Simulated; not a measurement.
All-electron atom: Mc I in [Rn] 5f14 6d10 7s2 7p3 (a chosen configuration; the ground configuration is not known). Method: scalar-relativistic Kohn-Sham, PBE, spin-polarised, spherical densities, point nucleus; open shells are filled with parallel spins first (spin-orbit coupling, left out, can overturn this in heavy ions); hard spherical wall at 7 bohr; computed with a radial shooting solver on a logarithmic mesh with Libxc functionals. Some entries of the table are withheld. Estimate them.

orbital,occ.,eigenvalue (hartree),r(max) (bohr)
1s up,1,-7687.932,0.004770
1s down,1,-7687.931,0.004770
2s up,1,-1588.417,0.03209
2s down,1,-1588.417,0.03209
2p up,3,-1154.134,0.03070
2p down,3,-1154.134,0.03070
3s up,1,-428.2602,0.09381
3s down,1,-428.2597,0.09381
3p up,3,-313.2087,0.1042
3p down,3,-313.2082,0.1042
3d up,5,-250.1691,0.08666
3d down,5,-250.1687,0.08666
4s up,1,-124.1642,0.2086
4s down,1,-124.1636,0.2086
4p up,3,-87.13551,0.2377
4p down,3,-87.13488,0.2377
4d up,5,-63.18443,0.2408
4d down,5,-63.18378,0.2408
4f up,7,-41.46057,0.2024
4f down,7,-41.45995,0.2024
5s up,1,-33.24771,0.4146
5s down,1,-33.24653,0.4146
5p up,3,-20.88625,0.4820
5p down,3,-20.88520,0.4820
5d up,5,-12.07057,0.5291
5d down,5,-12.06921,0.5291
6s up,1,-6.55688,0.8116
6s down,1,-6.55372,0.8116
5f up,7,-4.06939,0.5770
5f down,7,-4.06748,0.5769
6p up,3,-3.11546,0.9944
6p down,3,-3.11287,0.9946
6d up,5,-0.76678,1.255
6d down,5,-0.75343,1.252
7s up,1,-0.68154,1.804
7s down,1,-0.64010,1.782
7p up,3,(1),2.666
7p down,0,(2),2.639
7d up,0,0.15158,4.170
7d down,0,0.21285,4.186
6f up,0,0.28865,4.314
6f down,0,0.35135,4.341

Answer. 
(1) 7p up eigenvalue (hartree): -0.15239
(2) 7p down eigenvalue (hartree): -0.08689

The run behind this took 0.42 s (wall time) on one thread (processor not recorded).
